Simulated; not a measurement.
All-electron atom: the protactinium ion Pa30+ in [Kr] 4d10 4f14 5s1.

Calculated with a radial shooting solver on a logarithmic mesh with Libxc functionals: non-relativistic Kohn-Sham, PBE, spin-polarised, spherical densities, point nucleus; open shells are filled with parallel spins first (spin-orbit coupling, left out, can overturn this in heavy ions); relativity is left out, which matters for an element this heavy.

Energy parts (eV):
total: -669888.22
kinetic: 669784.59
electron-nucleus: -1536463.43
Hartree: 207554.88
exchange-correlation: -10764.26

Orbitals (lengths in bohr, moments of r in powers of bohr; r(max) is where P^2 peaks; r(90%) holds 90 % of the orbital's charge):
[
 {"orbital": "1s up", "occ.": "1", "eigenvalue (eV)": "-99048.27", "r(90%)": "0.0295", "r(max)": "0.01103", "<r^2>": "0.0003689", "<r^4>": "3.426e-07"},
 {"orbital": "1s down", "occ.": "1", "eigenvalue (eV)": "-99047.94", "r(90%)": "0.0295", "r(max)": "0.01103", "<r^2>": "0.0003689", "<r^4>": "3.426e-07"},
 {"orbital": "2s up", "occ.": "1", "eigenvalue (eV)": "-17824.56", "r(90%)": "0.106", "r(max)": "0.05971", "<r^2>": "0.005666", "<r^4>": "0.00005363"},
 {"orbital": "2s down", "occ.": "1", "eigenvalue (eV)": "-17824.35", "r(90%)": "0.106", "r(max)": "0.05971", "<r^2>": "0.005666", "<r^4>": "0.00005363"},
 {"orbital": "2p up", "occ.": "3", "eigenvalue (eV)": "-17268.33", "r(90%)": "0.0945", "r(max)": "0.04621", "<r^2>": "0.004161", "<r^4>": "0.00003325"},
 {"orbital": "2p down", "occ.": "3", "eigenvalue (eV)": "-17268.11", "r(90%)": "0.0945", "r(max)": "0.04621", "<r^2>": "0.004161", "<r^4>": "0.00003325"},
 {"orbital": "3s up", "occ.": "1", "eigenvalue (eV)": "-5076.592", "r(90%)": "0.252", "r(max)": "0.1614", "<r^2>": "0.03412", "<r^4>": "0.001723"},
 {"orbital": "3s down", "occ.": "1", "eigenvalue (eV)": "-5076.377", "r(90%)": "0.252", "r(max)": "0.1614", "<r^2>": "0.03412", "<r^4>": "0.001723"},
 {"orbital": "3p up", "occ.": "3", "eigenvalue (eV)": "-4805.424", "r(90%)": "0.244", "r(max)": "0.1512", "<r^2>": "0.03113", "<r^4>": "0.001495"},
 {"orbital": "3p down", "occ.": "3", "eigenvalue (eV)": "-4805.203", "r(90%)": "0.244", "r(max)": "0.1512", "<r^2>": "0.03113", "<r^4>": "0.001495"},
 {"orbital": "3d up", "occ.": "5", "eigenvalue (eV)": "-4299.907", "r(90%)": "0.219", "r(max)": "0.1179", "<r^2>": "0.02356", "<r^4>": "0.0009542"},
 {"orbital": "3d down", "occ.": "5", "eigenvalue (eV)": "-4299.697", "r(90%)": "0.219", "r(max)": "0.1179", "<r^2>": "0.02355", "<r^4>": "0.0009541"},
 {"orbital": "4s up", "occ.": "1", "eigenvalue (eV)": "-1852.149", "r(90%)": "0.520", "r(max)": "0.3509", "<r^2>": "0.1509", "<r^4>": "0.03203"},
 {"orbital": "4s down", "occ.": "1", "eigenvalue (eV)": "-1851.586", "r(90%)": "0.520", "r(max)": "0.3509", "<r^2>": "0.1508", "<r^4>": "0.03197"},
 {"orbital": "4p up", "occ.": "3", "eigenvalue (eV)": "-1726.944", "r(90%)": "0.524", "r(max)": "0.3474", "<r^2>": "0.1510", "<r^4>": "0.03268"},
 {"orbital": "4p down", "occ.": "3", "eigenvalue (eV)": "-1726.362", "r(90%)": "0.524", "r(max)": "0.3473", "<r^2>": "0.1509", "<r^4>": "0.03261"},
 {"orbital": "4d up", "occ.": "5", "eigenvalue (eV)": "-1494.122", "r(90%)": "0.529", "r(max)": "0.3342", "<r^2>": "0.1485", "<r^4>": "0.03319"},
 {"orbital": "4d down", "occ.": "5", "eigenvalue (eV)": "-1493.526", "r(90%)": "0.529", "r(max)": "0.3342", "<r^2>": "0.1483", "<r^4>": "0.03309"},
 {"orbital": "4f up", "occ.": "7", "eigenvalue (eV)": "-1172.886", "r(90%)": "0.524", "r(max)": "0.2826", "<r^2>": "0.1360", "<r^4>": "0.03120"},
 {"orbital": "4f down", "occ.": "7", "eigenvalue (eV)": "-1172.312", "r(90%)": "0.524", "r(max)": "0.2825", "<r^2>": "0.1357", "<r^4>": "0.03103"},
 {"orbital": "5s up", "occ.": "1", "eigenvalue (eV)": "-928.9870", "r(90%)": "0.952", "r(max)": "0.6830", "<r^2>": "0.5234", "<r^4>": "0.3676"},
 {"orbital": "5s down", "occ.": "0", "eigenvalue (eV)": "-926.0554", "r(90%)": "0.951", "r(max)": "0.6828", "<r^2>": "0.5224", "<r^4>": "0.3660"}
]

The highest occupied level is 5s up at -928.99 eV. The spin density at the nucleus is 559.8 e/bohr^3 (1s 1.1, 2s 0.4, 3s 0.2, 4s -0.9, 5s 559.1). The electron density at the nucleus is 5.435e+05 e/bohr^3.

Run time: the calculation behind this took 0.19 s of wall time on one thread (processor not recorded).
